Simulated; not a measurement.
One start relaxed at several levels (unnamed code in def2-TZVP with def2 ECPs; no orbitals frozen; r2SCANh unrestricted, CAM-B3LYP unrestricted, MP2 restricted, CCSD(T) restricted): RhH3, multiplicity 1.

```xyz
4

Rh    -0.0216    -0.0209     0.0040
H      1.7150    -0.0254     0.0070
H     -0.8565     1.5438     0.0058
H     -0.8369    -1.4975    -0.0168
```
Charge 0, spin multiplicity 1.

MP2 started from a stationary point reached with r2SCANh/def2-TZVP with def2 ECPs; CCSD(T) started from a stationary point reached with r2SCANh/def2-TZVP with def2 ECPs. Bonds are judged by distance (1.2 times the sum of covalent radii, 1.32 for bridging hydrogen, 1.5 where pieces are held stiffly; atoms across a flat four-ring of two O, N, S or halogen bridges, and doubly bridged s-block atoms, are not joined).

```
level      first stationary point  lowering from it (kcal/mol)                                final structure  point group  Rh–H bonds (Å)  lowest mode (cm⁻¹)  rough cost (core-s, shared machine)
---------  ----------------------  ---------------------------  ---------------------------------------------  -----------  --------------  ------------------  -----------------------------------
r2SCANh                   minimum                          0.0  same bonds, pyramidal, angles summing to 252°          C3v           1.502                 756                                   90
CAM-B3LYP                 minimum                          0.0  same bonds, pyramidal, angles summing to 251°          C3v           1.509                 742                                   70
MP2                       minimum                          0.0  same bonds, pyramidal, angles summing to 230°          C3v           1.488                 670        20 (from a pre-relaxed start)
CCSD(T)                   minimum                          0.0  same bonds, pyramidal, angles summing to 251°          C3v           1.508                 726       200 (from a pre-relaxed start)
```

No other multiplicity that converged ends lower. Spin–orbit coupling is left out, which matters for heavy atoms.
r2SCANh, CAM-B3LYP: At the end point <S²> = 0.00.
CCSD(T): Frozen orbitals beyond the core potentials: 0.
